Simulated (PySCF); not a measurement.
Field gradients from PBE0/pcSseg-1 densities (PySCF, non-relativistic) at GFN2-xTB geometries, isolated species, one conformer each; χzz is the principal value of largest magnitude, with Q(14N) = 0.02044 b, Q(17O) = −0.0256 b, Q(35Cl) = −0.0817 b. GFN2-xTB bond lengths can be off by several hundredths of an ångström, more for odd bonds, and the gradients follow them. With so small a basis the couplings can be 20 % off.

These 14N couplings (χzz in MHz, η) are listed in rising order: (-5.997, 0.13); (-5.394, 0.12); (-4.984, 0.13); (-4.069, 0.68); (-2.818, 0.13); (4.673, 0.90). Assign them to: the nitrile nitrogen of `C[C@](F)(C#N)S(C)(=O)=O`; N10 (pyridine-type nitrogen) in `[CH3:1][c:2]1[c:3]([SiH3:4])[cH:5][cH:6][c:7]2[cH:8][n:9][n:10][n:11]12`; the primary amine nitrogen of `C=C1[C@@H](C)[C@H](C)[C@@H]1N`; N5 (nitrogen bridging silicon atoms) in `[NH2:1][SiH2:2][O:3][SiH2:4][N:5]([SiH3:6])[CH2:7][SiH3:8]`; N6 (nitrogen bridging silicon atoms) in `[CH3:1][SiH2:2][Si@:3]([NH2:4])([OH:5])[N:6]([SiH3:7])[SiH3:8]`; the secondary amine nitrogen of `CCC[C@@H]1C=CCN1`.

-5.997 MHz, η 0.13: the secondary amine nitrogen of `CCC[C@@H]1C=CCN1`; -5.394 MHz, η 0.12: the primary amine nitrogen of `C=C1[C@@H](C)[C@H](C)[C@@H]1N`; -4.984 MHz, η 0.13: the nitrile nitrogen of `C[C@](F)(C#N)S(C)(=O)=O`; -4.069 MHz, η 0.68: N5 (nitrogen bridging silicon atoms) in `[NH2:1][SiH2:2][O:3][SiH2:4][N:5]([SiH3:6])[CH2:7][SiH3:8]`; -2.818 MHz, η 0.13: N6 (nitrogen bridging silicon atoms) in `[CH3:1][SiH2:2][Si@:3]([NH2:4])([OH:5])[N:6]([SiH3:7])[SiH3:8]`; 4.673 MHz, η 0.90: N10 (pyridine-type nitrogen) in `[CH3:1][c:2]1[c:3]([SiH3:4])[cH:5][cH:6][c:7]2[cH:8][n:9][n:10][n:11]12`.

Question: Rank these 17O sites by the size of the quadrupole coupling, smallest first.
A. O4 (silyl ether oxygen) in `[CH2:1]=[CH:2][C@H:3]([O:4][SiH2:5][C:6]#[N:7])[C:8]([CH3:9])=[O:10]`
B. O9 (sulfonyl oxygen) in `[CH3:1][C@:2]([F:3])([C:4]#[N:5])[S:6]([CH3:7])(=[O:8])=[O:9]`
C. O1 (aldehyde oxygen) in `[O:1]=[CH:2][c:3]1[cH:4][o:5][c:6]([CH2:7][CH2:8][SiH3:9])[n:10]1`
D. O10 (aldehyde oxygen) in `[CH3:1]/[N:2]=[CH:3]/[C@@H:4]([SiH3:5])[C:6](=[C:7]=[O:8])[CH:9]=[O:10]`
E. The siloxane oxygen of `N[SiH2]O[SiH2]N([SiH3])C[SiH3]`
F. The silanol oxygen of `C[SiH2][Si@](N)(O)N([SiH3])[SiH3]`

Answer: E (6.237 MHz), B (7.729 MHz), F (8.973 MHz), D (9.584 MHz), A (10.24 MHz), C (12.23 MHz).

These 35Cl couplings (χzz in MHz, η) are listed in rising order: (-78.26, 0.03); (-73.13, 0.17); (-36.59, 0.08). Assign them to: the alkyl chlorine of `CO[C@@H]1CO[Si@@H](CCl)O1`; the silicon-bound chlorine of `CO[Si]1(Cl)COCOC1`; the vinyl chlorine of `N#C[SiH2]/C=C/Cl`.

-78.26 MHz, η 0.03: the alkyl chlorine of `CO[C@@H]1CO[Si@@H](CCl)O1`; -73.13 MHz, η 0.17: the vinyl chlorine of `N#C[SiH2]/C=C/Cl`; -36.59 MHz, η 0.08: the silicon-bound chlorine of `CO[Si]1(Cl)COCOC1`.

All sites together:

```
nucleus                                                                                                     site  Vzz (au)     η  χzz (MHz)
    14N                                                          the nitrile nitrogen of C[C@](F)(C#N)S(C)(=O)=O    -1.038  0.13     -4.984
    14N  N10 (pyridine-type nitrogen) in [CH3:1][c:2]1[c:3]([SiH3:4])[cH:5][cH:6][c:7]2[cH:8][n:9][n:10][n:11]12     0.973  0.90      4.673
    14N                                              the primary amine nitrogen of C=C1[C@@H](C)[C@H](C)[C@@H]1N    -1.123  0.12     -5.394
    14N       N5 (nitrogen bridging silicon atoms) in [NH2:1][SiH2:2][O:3][SiH2:4][N:5]([SiH3:6])[CH2:7][SiH3:8]    -0.847  0.68     -4.069
    14N   N6 (nitrogen bridging silicon atoms) in [CH3:1][SiH2:2][Si@:3]([NH2:4])([OH:5])[N:6]([SiH3:7])[SiH3:8]    -0.587  0.13     -2.818
    14N                                                         the secondary amine nitrogen of CCC[C@@H]1C=CCN1    -1.249  0.13     -5.997
    17O                O1 (aldehyde oxygen) in [O:1]=[CH:2][c:3]1[cH:4][o:5][c:6]([CH2:7][CH2:8][SiH3:9])[n:10]1    -2.033  0.50      12.23
    17O         O10 (aldehyde oxygen) in [CH3:1]/[N:2]=[CH:3]/[C@@H:4]([SiH3:5])[C:6](=[C:7]=[O:8])[CH:9]=[O:10]    -1.593  0.21      9.584
    17O                    O9 (sulfonyl oxygen) in [CH3:1][C@:2]([F:3])([C:4]#[N:5])[S:6]([CH3:7])(=[O:8])=[O:9]     1.285  0.21     -7.729
    17O          O4 (silyl ether oxygen) in [CH2:1]=[CH:2][C@H:3]([O:4][SiH2:5][C:6]#[N:7])[C:8]([CH3:9])=[O:10]     1.703  0.31     -10.24
    17O                                                  the silanol oxygen of C[SiH2][Si@](N)(O)N([SiH3])[SiH3]     1.492  0.35     -8.973
    17O                                                    the siloxane oxygen of N[SiH2]O[SiH2]N([SiH3])C[SiH3]     1.037  0.16     -6.237
   35Cl                                                          the alkyl chlorine of CO[C@@H]1CO[Si@@H](CCl)O1     4.077  0.03     -78.26
   35Cl                                                          the silicon-bound chlorine of CO[Si]1(Cl)COCOC1     1.906  0.08     -36.59
   35Cl                                                                   the vinyl chlorine of N#C[SiH2]/C=C/Cl     3.809  0.17     -73.13
```

Timing: 12 timed runs behind this (PBE0/pcSseg-1 NMR shielding; inputs of 10 to 22 atoms) needed 14 s to 3.1 min of wall time each (median 41 s), on one thread of various Arm Neoverse and Intel Xeon processors (where recorded). Some hosts were shared with other jobs, which can slow a run.
